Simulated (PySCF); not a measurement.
## Where the electron goes

Species: C₂H₁₀OSi₄.
Geometry (GFN2-xTB, Å), atoms numbered from 1 in this order:
```
atom  x, y, z in Å
C1    -0.939    2.712    0.954
C2    -1.069    1.517    0.997
Si3   -1.276   -0.331    1.027
Si4   -2.713   -1.075   -0.614
O5     0.193   -0.989    0.771
Si6    1.614   -1.241    0.026
Si7    2.847    0.697    0.103
H8    -0.825    3.758    0.925
H9    -1.541   -0.688    2.428
H10   -2.934   -2.526   -0.569
H11   -4.028   -0.443   -0.456
H12   -2.262   -0.777   -1.980
H13    1.269   -1.703   -1.329
H14    2.149   -2.394    0.759
H15    2.162    1.866   -0.464
H16    4.092    0.537   -0.660
H17    3.253    1.090    1.458
```

Theory: TDDFT wB97X-D/def2-SVPD, vertical, gas phase, core orbitals frozen in the response in PySCF 2.14.0, density-fitted response routines.

Frontier orbitals with the atoms that hold most of them (Löwdin shares over 4%, at most four atoms; ? is withheld):

| orbital | ε (eV) | atoms |
| --- | --- | --- |
| HOMO-3 | -10.65 | C2 23%, C1 22%, O5 17%, Si6 11% |
| HOMO-2 | -10.43 | C2 40%, C1 39%, Si3 4% |
| HOMO-1 | -9.99 | ? |
| HOMO | -9.70 | ? |
| LUMO | ? | Si3 19%, C2 13%, C1 12%, Si4 11% |
| LUMO+1 | 1.41 | Si3 19%, C1 19%, C2 18%, Si4 18% |
| LUMO+2 | 1.67 | Si4 20%, Si6 16%, Si3 14%, Si7 12% |

Problem. Give the leading atoms of the HOMO-1.

Solution. O5 (bonded to 2 Si) 18%; Si7 (bonded to Si and 3 H) 18%; Si6 (bonded to O, Si and 2 H) 17%; C2 (bonded to C and Si) 11%. By element: silicon 35% or more, oxygen 18%, carbon 11% or more.

Problem. Give the leading atoms of the HOMO.

Solution. O5 (bonded to 2 Si) 18%; Si4 (bonded to Si and 3 H) 16%; Si3 (bonded to C, O, Si and H) 14%; C2 (bonded to C and Si) 10%. By element: silicon 29% or more, oxygen 18%, carbon 10% or more.

Problem. What is the LUMO energy, and the HOMO–LUMO gap?

Solution. ε(LUMO) = 0.69 eV; the gap is 10.39 eV (0.3820 hartree).

Problem. The HOMO–LUMO gap is 10.39 eV. Where does the response calculation put the lowest singlet, and from which orbitals?

Solution. S1 is at 5.78 eV (f = 0.0070), 4.62 eV below the gap, made of HOMO→LUMO (54%), HOMO-1→LUMO (11%). 

Next come S2 at 6.22 eV (f 0.0032), HOMO-2→LUMO (21%), HOMO-1→LUMO (21%), HOMO→LUMO+1 (14%); S3 at 6.29 eV (f 0.018), HOMO→LUMO (28%), HOMO-2→LUMO (17%), HOMO-1→LUMO (15%); S4 at 6.42 eV (f 0.0032), HOMO-2→LUMO+1 (39%), HOMO-1→LUMO (11%), HOMO-1→LUMO+1 (10%); S5 at 6.66 eV (f 0.0062), HOMO-3→LUMO (46%), HOMO-1→LUMO (19%).

One conformer stands for the species.

Time and hardware: the TDDFT wB97X-D/def2-SVPD run behind this (17 atoms in its input) took 85 s (wall time) on one thread of Arm Neoverse V1, with a peak memory of 1.1 GiB. The host was shared with other jobs, which can slow a run.
